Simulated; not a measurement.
All-electron atom: Th12+ in [Xe] 4f14 5d10. Method: scalar-relativistic Kohn-Sham, PBE, spin-unpolarised, spherical densities, finite nucleus; Fermi nuclear charge, rms radius 5.7848 fm; computed with a radial shooting solver on a logarithmic mesh with Libxc functionals.

Normalised radial functions P(r) = r R(r), r in bohr:

| r | 4d |
|---|---|
| 0.001319 | 0.0001 |
| 0.002015 | 0.0003 |
| 0.003104 | 0.0010 |
| 0.004781 | 0.0032 |
| 0.007364 | 0.0099 |
| 0.01134 | 0.0298 |
| 0.01733 | 0.0836 |
| 0.0267 | 0.2197 |
| 0.04113 | 0.5016 |
| 0.06335 | 0.9111 |
| 0.09758 | 1.0993 |
| 0.1503 | 0.3832 |
| 0.2297 | -1.1264 |
| 0.3538 | -1.8450 |
| 0.5449 | -1.0303 |
| 0.8394 | -0.2060 |
| 1.293 | -0.0109 |
| 1.976 | -0.0001 |
| 3.043 | 0.0000 |
| 4.687 | 0.0000 |

4d: eigenvalue -836.66 eV, 1 radial node at r = 0.169 bohr, <r> = 0.370 bohr, 90 % of the charge inside 0.548 bohr.

The calculation behind this took 5.2 s (wall time) on one thread (processor not recorded).
